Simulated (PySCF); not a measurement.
Compound: dichloromethylborane, CH₃BCl₂.
Cartesian coordinates in Å at the PBE0-D3(BJ)/def2-SVP level; atoms count from 1:
```xyz
7
CH3BCl2 angstrom
C     -0.7334   -0.1927   -0.0222
B      0.7797    0.1733   -0.0158
Cl     2.0305   -1.0554    0.0010
Cl     1.2931    1.8533   -0.0005
H     -1.1738    0.1111    0.9437
H     -0.9209   -1.2645   -0.1677
H     -1.2685    0.3846   -0.7928
```

Computed at PBE0/pcSseg-1 (PySCF, non-relativistic), with Q(11B) = 0.04059 b, Q(35Cl) = −0.0817 b: B2, 11B (I = 3/2): χzz = 3.620 MHz, η = 0.738; Cl3, 35Cl (I = 3/2): χzz = -41.25 MHz, η = 0.683; Cl4, 35Cl (I = 3/2): χzz = -41.63 MHz, η = 0.625.

Q: Where would the pure quadrupole (NQR) lines of 11B at B2 fall for the rigid, isolated species?

A: From ν = (|χ|/2)√(1 + η²/3): ν = 1.968 MHz (three-coordinate boron).

Q: Where would the pure quadrupole (NQR) lines of 35Cl at Cl3 fall for the rigid, isolated species?

A: From ν = (|χ|/2)√(1 + η²/3): ν = 22.17 MHz (chlorine bonded to B). For 37Cl the ratio of quadrupole moments, 0.7881, gives 17.47 MHz.

Q: Where would the pure quadrupole (NQR) lines of 35Cl at Cl4 fall for the rigid, isolated species?

A: From ν = (|χ|/2)√(1 + η²/3): ν = 22.13 MHz (chlorine bonded to B). For 37Cl the ratio of quadrupole moments, 0.7881, gives 17.44 MHz.

In a crystal, neighbours and librations shift these lines. The basis is small and wasn't made for field gradients, so the couplings can be 20 % off.

The run behind these numbers computed NMR shieldings as well. Hardware: one thread, x86-64 server, on a shared host. Cost: 4.1 s.
